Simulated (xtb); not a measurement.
Relaxation of SnH3 (intended: SMILES [SnH3]; bond Sn1-H4 stretched by 0.5 A). Method: GFN2-xTB in xtb 6.7.1.

```bash
xtb start.xyz --gfn 2 --chrg 0 --uhf 1 --ohess vtight --cycles 600 --iterations 500
```

```xyz
4

Sn    -0.274091     0.368632    -0.494378
H      0.792104     1.363139     0.559813
H     -1.506995    -0.196474     0.682379
H      0.988913    -1.535141    -0.747786
```

Output:

```
   -------------------------------------------------
          |                Calculation Setup                |
           -------------------------------------------------

          program call               : xtb start.xyz --gfn 2 --chrg 0 --uhf 1 --ohess vtight --cycles 600 --iterations 500
          coordinate file            : start.xyz


molecular fragmentation (1/2 indicates fragments):
1112
# atoms in fragment 1/2:     3     1
 fragment masses (1/2) :      120.73        1.01
CMA distance (Bohr)    :   4.355
constraining FC (au)   :  0.0500

           -------------------------------------------------
          |                 G F N 2 - x T B                 |
           -------------------------------------------------

        Reference                      10.1021/acs.jctc.8b01176
      * Hamiltonian:
        H0-scaling (s, p, d)           1.850000    2.230000    2.230000
        zeta-weighting                 0.500000
      * Dispersion:
        s8                             2.700000
        a1                             0.520000
        a2                             5.000000
        s9                             5.000000
      * Repulsion:
        kExp                           1.500000    1.000000
        rExp                           1.000000
      * Coulomb:
        alpha                          2.000000
        third order                    shell-resolved
        anisotropic                    true
        a3                             3.000000
        a5                             4.000000
        cn-shift                       1.200000
        cn-exp                         4.000000
        max-rad                        5.000000


          ...................................................
          :                      SETUP                      :
          :.................................................:
          :  # basis functions                  13          :
          :  # atomic orbitals                  12          :
          :  # shells                            6          :
          :  # electrons                         7          :
          :  max. iterations                   500          :
          :  Hamiltonian                  GFN2-xTB          :
          :  restarted?                      false          :
          :  GBSA solvation                  false          :
          :  PC potential                    false          :
          :  electronic temp.          300.0000000     K    :
          :  accuracy                    1.0000000          :
          :  -> integral cutoff          0.2500000E+02      :
          :  -> integral neglect         0.1000000E-07      :
          :  -> SCF convergence          0.1000000E-05 Eh   :
          :  -> wf. convergence          0.1000000E-03 e    :
          :  Broyden damping             0.4000000          :
          :  net charge                          0          :
          :  unpaired electrons                  1          :
          ...................................................

 iter      E             dE          RMSdq      gap      omega  full diag
   1     -3.5598475 -0.355985E+01  0.942E+00    4.10       0.0  T
   2     -3.5611347 -0.128716E-02  0.552E+00    3.86       1.0  T
   3     -3.5566634  0.447132E-02  0.325E+00    3.98       1.0  T
   4     -3.5628859 -0.622256E-02  0.640E-01    3.82       1.0  T
   5     -3.5628879 -0.194385E-05  0.537E-01    3.82       1.0  T
   6     -3.5629466 -0.587391E-04  0.187E-01    3.81       1.0  T
   7     -3.5629576 -0.110322E-04  0.376E-02    3.80       1.3  T
   8     -3.5629577 -0.854584E-07  0.642E-03    3.80       7.8  T
   9     -3.5629577 -0.175804E-07  0.118E-03    3.80      42.4  T
  10     -3.5629577 -0.485841E-09  0.194E-04    3.80     257.8  T
  11     -3.5629577 -0.241274E-11  0.102E-04    3.80     489.5  T

   *** convergence criteria satisfied after 11 iterations ***

         #    Occupation            Energy/Eh            Energy/eV
      -------------------------------------------------------------
         1        2.0000           -0.7962412             -21.6668
         2        2.0000           -0.4337218             -11.8022
         3        2.0000           -0.4128242             -11.2335
         4        1.0000           -0.3749019             -10.2016 (HOMO)
         5                         -0.2353677              -6.4047 (LUMO)
         6                         -0.1953542              -5.3159
         7                         -0.1524435              -4.1482
         8                         -0.1248394              -3.3971
         9                         -0.1228657              -3.3433
       ...                                ...                  ...
        12                          0.4711092              12.8195
      -------------------------------------------------------------
                  HL-Gap            0.1395342 Eh            3.7969 eV
[...]
eigval :      588.29   588.38   648.12   973.41  1345.05  1345.15
           -------------------------------------------------
          |                Property Printout                |
           -------------------------------------------------

    * Orbital Energies and Occupations

         #    Occupation            Energy/Eh            Energy/eV
      -------------------------------------------------------------
         1        2.0000           -0.7722531             -21.0141
         2        2.0000           -0.4327461             -11.7756
         3        2.0000           -0.4327369             -11.7754
         4        1.0000           -0.3710171             -10.0959 (HOMO)
         5                         -0.1828751              -4.9763 (LUMO)
         6                         -0.1828625              -4.9759
         7                         -0.1261903              -3.4338
         8                         -0.1001523              -2.7253
         9                         -0.1001518              -2.7253
        10                          0.0038298               0.1042
        11                          0.4801007              13.0642
        12                          0.4801519              13.0656
      -------------------------------------------------------------
                  HL-Gap            0.1881419 Eh            5.1196 eV
             Fermi-level           -0.3392581 Eh           -9.2317 eV

     #   Z          covCN         q      C6AA      α(0)
     1  50 Sn       2.673     0.154   393.385    39.266
     2   1 H        0.891    -0.051     4.133     3.182
     3   1 H        0.891    -0.051     4.134     3.182
     4   1 H        0.891    -0.051     4.133     3.182

 Mol. C6AA /au·bohr⁶  :        667.905915
 Mol. C8AA /au·bohr⁸  :      59067.932794
 Mol. α(0) /au        :         48.811390


Wiberg/Mayer (AO) data.
largest (>0.10) Wiberg bond orders for each atom

 ---------------------------------------------------------------------------
     #   Z sym  total        # sym  WBO       # sym  WBO       # sym  WBO
 ---------------------------------------------------------------------------
     1  50 Sn   2.378 --     3 H    0.793     2 H    0.793     4 H    0.793
     2   1 H    0.971 --     1 Sn   0.793
     3   1 H    0.971 --     1 Sn   0.793
     4   1 H    0.971 --     1 Sn   0.793
 ---------------------------------------------------------------------------

Topologies differ in total number of bonds
Writing topology from bond orders to xtbtopo.mol

molecular dipole:
                 x           y           z       tot (Debye)
Refinement of some symmetry elements was terminated before convergence was reached.
Some symmetry elements may remain unidentified.
Molecule has the following symmetry elements: (C3) 3*(sigma)
It seems to be the C3v point group
 q only:       -0.065       0.079      -0.211
   full:       -0.210       0.254      -0.682       1.925
molecular quadrupole (traceless):
                xx          xy          yy          xz          yz          zz
 q only:       -0.340      -0.123      -0.293       0.331      -0.400       0.633
  q+dip:       -0.778      -0.281      -0.669       0.756      -0.915       1.447
   full:       -1.225      -0.443      -1.055       1.191      -1.441       2.280

           -------------------------------------------------
          |                Geometry Summary                 |
           -------------------------------------------------

      molecular mass/u    :      121.7339348
   center of mass at/Å    :       -0.1621303       0.1962478      -0.5271091
  moments of inertia/u·Å² :        0.5805739E+01   0.5806139E+01   0.7769329E+01
rotational constants/cm⁻¹ :        0.2903615E+01   0.2903415E+01   0.2169767E+01

           -------------------------------------------------
          |               Frequency Printout                |
           -------------------------------------------------
 projected vibrational frequencies (cm⁻¹)
eigval :       -0.00    -0.00    -0.00     0.00     0.00     0.00
eigval :      588.29   588.38   648.12   973.41  1345.05  1345.15
 reduced masses (amu)
   1: 12.37   2: 53.81   3:105.89   4:107.34   5: 64.12   6:  8.80   7:  1.64   8:  1.64
   9:  3.15  10:  1.79  11:  2.33  12:  2.33
 IR intensities (km·mol⁻¹)
   1: 20.27   2:  5.76   3:  1.33   4:  1.26   5:  6.44   6: 18.89   7:140.54   8:140.55
   9:216.51  10:652.32  11:613.31  12:613.37
 Raman intensities (Ä⁴*amu⁻¹)
   1:  0.00   2:  0.00   3:  0.00   4:  0.00   5:  0.00   6:  0.00   7:  0.00   8:  0.00
   9:  0.00  10:  0.00  11:  0.00  12:  0.00
 output can be read by thermo (or use thermo option).
 writing <g98.out> molden fake output.
 recommended (thermochemical) frequency scaling factor: 1.0
           -------------------------------------------------
          |             Thermodynamic Functions             |
           -------------------------------------------------

c3v symmetry found (for desy threshold:  0.10E+00) used in thermo

          ...................................................
          :                      SETUP                      :
          :.................................................:
          :  # frequencies                           6      :
          :  # imaginary freq.                       0      :
          :  linear?                             false      :
          :  only rotor calc.                    false      :
          :  symmetry                              c3v      :
          :  rotational number                       3      :
          :  scaling factor                  1.0000000      :
          :  rotor cutoff                   50.0000000 cm⁻¹ :
          :  imag. cutoff                  -20.0000000 cm⁻¹ :
          :.................................................:

    mode    ω/cm⁻¹     T·S(HO)/kcal·mol⁻¹    T·S(FR)/kcal·mol⁻¹   T·S(vib)
   ------------------------------------------------------------------------
   ------------------------------------------------------------------------

   temp. (K)  partition function   enthalpy   heat capacity  entropy
                                   cal/mol     cal/K/mol   cal/K/mol   J/K/mol
 298.15  VIB   1.19                  331.189      3.707      1.464
         ROT   412.                  888.752      2.981     14.947
         INT   492.                 1219.941      6.688     16.410
         TR   0.130E+28             1481.254      4.968     40.286
         TOT                        2701.1951    11.6562    56.6963   237.2171

       T/K    H(0)-H(T)+PV         H(T)/Eh          T*S/Eh         G(T)/Eh
   ------------------------------------------------------------------------
    298.15    0.430463E-02    0.168081E-01    0.269382E-01   -0.101301E-01
   ------------------------------------------------------------------------

         :::::::::::::::::::::::::::::::::::::::::::::::::::::
         ::                  THERMODYNAMIC                  ::
         :::::::::::::::::::::::::::::::::::::::::::::::::::::
         :: total free energy          -3.583644368975 Eh   ::
         ::.................................................::
         :: total energy               -3.573514249619 Eh   ::
         :: zero point energy           0.012503474144 Eh   ::
         :: G(RRHO) w/o ZPVE           -0.022633593500 Eh   ::
         :: G(RRHO) contrib.           -0.010130119356 Eh   ::
         :::::::::::::::::::::::::::::::::::::::::::::::::::::

optimized geometry written to: xtbopt.xyz


           -------------------------------------------------
          | TOTAL ENERGY               -3.573514249619 Eh   |
          | TOTAL ENTHALPY             -3.556706147120 Eh   |
          | TOTAL FREE ENERGY          -3.583644368975 Eh   |
          | GRADIENT NORM               0.000012902798 Eh/α |
          | HOMO-LUMO GAP               5.119602603628 eV   |
           -------------------------------------------------
```

Outcome: the intended bonds are there; minimum. Spin–orbit coupling is left out, which matters for heavy atoms. This xTB method has no spin polarisation; the multiplicity only sets the occupations. Bonds are judged by distance (1.2 times the sum of covalent radii, 1.32 for bridging hydrogen, 1.5 where pieces are held stiffly; atoms across a flat four-ring of two O, N, S or halogen bridges, and doubly bridged s-block atoms, are not joined).
